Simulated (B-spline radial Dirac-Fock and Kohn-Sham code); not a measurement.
Fr⁴⁴⁺: scattering cross sections and density moments

System: the Fr⁴⁴⁺ ion in the configuration [Kr] 4d7.

Model: configuration-average Dirac-Fock orbitals. Program: an atomic code on a B-spline grid.

* Sum of ⟨r⟩: 8.301 bohr
* Sum of ⟨r²⟩: 2.469 bohr²
* Sum of ⟨1/r⟩: 638.23 per bohr
* Langevin diamagnetic susceptibility: -1.96 × 10⁻⁶ cm³/mol
* Lamb shielding (α²/3)Σ⟨1/r⟩: 11330 ppm

Coherent scattering is the Thomson cross section weighted by f₀², without anomalous dispersion; incoherent scattering is Klein-Nishina weighted by S. The Lamb formula is the non-relativistic shielding expression. Electron correlation is left out. A dash stands where the photon energy is too low for the impulse approximation behind that column.

| hν (keV) | coherent (b) | incoherent (b) | incoherent per electron (b) |
| --- | --- | --- | --- |
| 2 | 1217 | – | – |
| 8.0478 | 1042 | – | – |
| 10 | 962.0 | – | – |
| 20 | 591.7 | 6.305 | 0.147 |
| 30 | 386.5 | 9.176 | 0.213 |
| 50 | 202.0 | 12.51 | 0.291 |
| 500 | 4.073 | 11.81 | 0.275 |
| 1000 | 1.078 | 8.892 | 0.207 |

Incoherent scattering overtakes coherent scattering between 50 and 500 keV.

Values without a named source are computed, but for edge energies of neutral atoms, which are taken from tables.
